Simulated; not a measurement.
A set of 12 reactions (redistribution), with CCSD(T)/CBS values in kJ/mol:

| reaction | ΔE |
| --- | --- |
| `[OH][GeH2][NH][SiH](O)F` + `[SiH3]OBS` → `[OH][GeH2][O][SiH3]` + `O[SiH](F)NBS` | -9.3 |
| `O[Si]F` + `[F][Al]([F])[O][SiH3]` → `O[Si]O[SiH3]` + `[F][Al]([F])[F]` | 5.5 |
| `[NH2][Al]([NH2])[F]` + `[OH][Ti]([OH])([OH])[Cl]` → `[NH2][Al]([F])[Cl]` + `[NH2][Ti]([OH])([OH])[OH]` | 15.4 |
| `[CH3][Mo](=[O])(=[O])[OH]` + `[NH]=[V]([F])([Cl])[Cl]` → `[O]=[Mo](=[O])([OH])[Cl]` + `[CH3][V](=[NH])([F])[Cl]` | -0.4 |
| `B[SiH](F)CC` + `C[Si](C)(C)F` → `B[Si](C)(C)F` + `CC[SiH](C)F` | 2.9 |
| `N[BH][SnH]([F])[Cl]` + `F[SiH2][O][GeH3]` → `NBO[SiH2]F` + `[F][SnH]([Cl])[GeH3]` | -110.1 |
| `O[SiH2][SiH2]Cl` + `[CH3][Al]([CH3])[CH2]S` → `O[SiH2][SiH2]S` + `[CH3][Al]([CH3])[CH2]Cl` | 53.4 |
| `[F][Ga]([F])[O][SiH3]` + `N#[C][Al]([F])[F]` → `N#[C][Ga]([F])[F]` + `[F][Al]([F])[O][SiH3]` | -60.6 |
| `[AlH2][NH][SiH3]` + `CB/C=C/Br` → `[SiH3]/C=C/Br` + `CB[NH][AlH2]` | -40.4 |
| `C[NH][Ge]([Cl])([NH]C)[NH]C` + `CO[SiH](Cl)I` → `C[NH][Ge]([NH]C)([NH]C)[O]C` + `Cl[SiH](Cl)I` | 50.2 |
| `CO[Si]C` + `CN(C)B(F)F` → `C[Si]N(C)C` + `COB(F)F` | 5.1 |
| `F[SiH2][GaH2]` + `C#CO[CH2][AlH][OH]` → `[OH][AlH][CH2]O[SiH2]F` + `C#[C][GaH2]` | -207.6 |

Calculated with an electronic-structure code (gas phase, PBE0-D4/def2-TZVP geometries, no zero-point term in ΔE). CBS: MP2 limit from def2 TZ/QZ plus the TZ coupled-cluster correction, frozen cores. This one scheme is used for every species. Double bonds are as drawn, so ΔE can hold a change between cis and trans. DFT in def2-TZVPP. B3LYP here is the variant with VWN-RPA as its local correlation; programs differ in this. def2 core potentials past Kr. For Br, Ga, Ge, I, Mo, Sn, Ti, V outer-core shells are correlated without core-valence functions, which leaves a few kJ/mol of doubt a bond. Scalar relativity is left out up to krypton. Each species was taken in one conformer, which may not be the lowest. Close contacts that the SMILES don't draw, and that count in the energies: S···Al 2.52 Å in `[CH3][Al]([CH3])[CH2]S`; Cl···Al 2.50 Å in `[CH3][Al]([CH3])[CH2]Cl`; H···Al 1.95 Å in `CB[NH][AlH2]`.

(1) Give the mean, mean absolute and largest difference (level minus CCSD(T)/CBS, kJ/mol) for: PBE-D4, ωB97X-V, PBE, r2SCAN, PBE0, B3LYP, MP2/def2-TZVPP, SCS-MP2/def2-TZVPP, CCSD/def2-TZVPP, HF/def2-QZVPP, MP2/def2-QZVPP, SCS-MP2/def2-QZVPP, HF/CBS(def2), MP2/CBS(def2). (An estimate is asked.)

The largest T1 diagnostic in the set is 0.031, for `[NH]=[V]([F])([Cl])[Cl]` (customary mark 0.02).

CCSD(T)/CBS is a level of theory with its own doubt, and the functionals carry their triple-zeta basis error, so these figures describe this set and don't rank the functionals.

Results:

(1) The calculation gave: 
| level | mean | mean absolute | largest |
| --- | --- | --- | --- |
| PBE-D4 | 3.8 | 7.2 | 49.4 |
| ωB97X-V | 2.6 | 3.0 | 18.2 |
| PBE | 3.8 | 7.6 | 48.9 |
| r2SCAN | 2.5 | 4.9 | 27.0 |
| PBE0 | 2.7 | 6.0 | 38.4 |
| B3LYP | 2.4 | 5.3 | 12.8 |
| MP2/def2-TZVPP | 1.4 | 4.5 | 18.1 |
| SCS-MP2/def2-TZVPP | 1.1 | 4.5 | -13.0 |
| CCSD/def2-TZVPP | -0.1 | 2.1 | -5.0 |
| HF/def2-QZVPP | 0.0 | 9.6 | -22.5 |
| MP2/def2-QZVPP | 1.0 | 4.0 | 16.1 |
| SCS-MP2/def2-QZVPP | 0.7 | 4.0 | -14.1 |
| HF/CBS(def2) | 0.0 | 9.6 | -22.7 |
| MP2/CBS(def2) | 0.8 | 3.6 | 15.3 |

Wall times of runs on species here (4 to 24 atoms): PBE-D4/def2-TZVPP single point (47 runs), 0.35 to 14 s each on 2 to 6 threads, plus one NVIDIA H100 GPU for 4 of the runs; PBE0-D4/def2-TZVPP single point (47 runs), 0.35 to 11 s each on 2 to 6 threads, plus one NVIDIA H100 GPU for 4 of the runs; CCSD(T)/def2-QZVPP single point (5 runs), 5 to 22 s each on 2 to 4 threads, plus one NVIDIA H100 GPU for 4 of the runs; MP2/def2-QZVPP single point (42 runs), 4.2 to 43 s each on 2 to 6 threads, plus one NVIDIA H100 GPU for 4 of the runs; CCSD(T)/def2-TZVPP single point (47 runs), 2.7 s to 14 min each on 2 to 6 threads, plus one NVIDIA H100 GPU for 7 of the runs; PBE0-D4/def2-TZVP vibrational analysis (35 runs), 21 s to 4.9 min each on 2 to 4 threads, plus one NVIDIA H100 GPU for one of the runs. They ran on various AMD EPYC, Arm Neoverse and Intel Xeon processors (where recorded). Some hosts and some GPUs were shared, and the program was a development build.
